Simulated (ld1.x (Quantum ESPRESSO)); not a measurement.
erbium TM: all-electron and pseudo phase curves

| Property | Result |
| --- | --- |
| Element | Er |
| Generator | ld1.x (Quantum ESPRESSO) 7.5 |
| Type | norm-conserving Troullier–Martins (Kleinman–Bylander form) |
| Functional | PBEsol |
| Relativity | scalar-relativistic |
| Frozen core | [Xe] |
| Valence charge | 14 |
| Reference configuration | 4f12 5d0.5 6s1.5 6p0 |
| Partial waves | 6p (bound, empty): rc 3.55 bohr; 5d (bound): rc 2.85 bohr; 4f (bound): rc 1.15 bohr; 6s (bound): rc 3.65 bohr |
| Local potential | the s channel |
| Core correction | Bessel-smoothed model core inside 0.65 bohr |

The phase is arctan(r·u′/u) with u = r·R(r), unwrapped; energies in Ry, scanned from -2 to 5 Ry. A pole is an energy at which the radial function vanishes at the test radius. The pseudo phase is shifted by a multiple of π to meet the all-electron one at the reference energy, and phase errors are pseudo minus all-electron; the curves can meet again beyond the range given. Levels narrower than the energy grid can be missing from the lists of poles.

| channel | radius (bohr) | reference energy (Ry) | poles, all-electron | poles, pseudo | unbroken range about the reference energy with phases within 0.05 rad | phase error 1 Ry above the reference energy (rad) |
| --- | --- | --- | --- | --- | --- | --- |
| s | 3.95 | -0.28 | 0.47, 4.22 | 0.43, 2.75 | below 1.0 | -0.025 |
| p | 3.95 | -0.08 | -1.90, 1.24 | 1.07, 4.34 | -1.8 to 1.2 | -0.035 |
| d | 3.95 | -0.06 | 0.22, 2.74 | 0.23, 3.25 | below 0.8 | +0.083 |
| f | 3.95 | -0.21 | 2.00 | 2.66 | below 0.4 | +0.290 |

Phases in the d channel:

```tsv
E (Ry)	all-electron	pseudo
-2.00	1.390	1.390
-1.52	1.362	1.362
-1.04	1.314	1.314
-0.56	1.197	1.197
-0.08	-0.349	-0.349
0.40	-1.704	-1.696
0.88	-2.049	-1.989
1.36	-3.767	-3.254
1.84	-4.494	-4.380
2.32	-4.644	-4.581
2.80	-4.720	-4.664
3.28	-4.782	-4.715
3.76	-4.863	-4.757
4.24	-5.053	-4.801
4.72	-6.502	-4.861
```

Timing: the calculation behind this took 2.2 s (wall time) on one thread (processor not recorded).
